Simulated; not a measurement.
The numbers below are computed, except where a source is named.
Problem. These are the eigenvalues of the occupied orbitals of an atom or ion with whole-number occupations (hartree). Level of theory: Dirac Kohn-Sham, relativistic LDA (MacDonald-Vosko exchange, VWN5 correlation), spin-unpolarised, spherical densities, finite nucleus; Fermi nuclear charge, rms radius of each element as measured or else 0.836 A^(1/3) + 0.57 fm (a radial shooting solver on a logarithmic mesh with Libxc functionals).

| orbital | eigenvalue |
|---|---|
| 1s1/2 | -5208.729 |
| 2s1/2 | -1028.898 |
| 2p1/2 | -997.6161 |
| 2p3/2 | -786.4842 |
| 3s1/2 | -287.5586 |
| 3p1/2 | -272.9644 |
| 3p3/2 | -223.0983 |
| 3d3/2 | -200.1905 |
| 3d5/2 | -190.5289 |
| 4s1/2 | -96.65345 |
| 4p1/2 | -89.83217 |
| 4p3/2 | -76.10411 |
| 4d3/2 | -65.32544 |
| 4d5/2 | -62.85034 |
| 4f5/2 | -48.62069 |
| 4f7/2 | -47.91838 |
| 5s1/2 | -41.78313 |
| 5p1/2 | -38.83012 |
| 5p3/2 | -34.69954 |
| 5d3/2 | -30.15674 |

Which element is it, and in what charge state? The configuration may be excited. Open shells, if any, fill j = l - 1/2 first.

Solution. Z = 100, fermium, charge +28: Fm28+ in [Xe] 4f14 5d4. The list shows which subshells hold electrons but not how many an open one holds; the 1s level, -5208.7 hartree, gives Z - s = 102.1 by -(Z - s)^2/2, which with screening and relativity narrows Z to a few neighbours, and the depths of the outer levels then fix element, charge and occupations together.

Cost: the run behind this needed 0.14 s of wall time on one thread (processor not recorded).
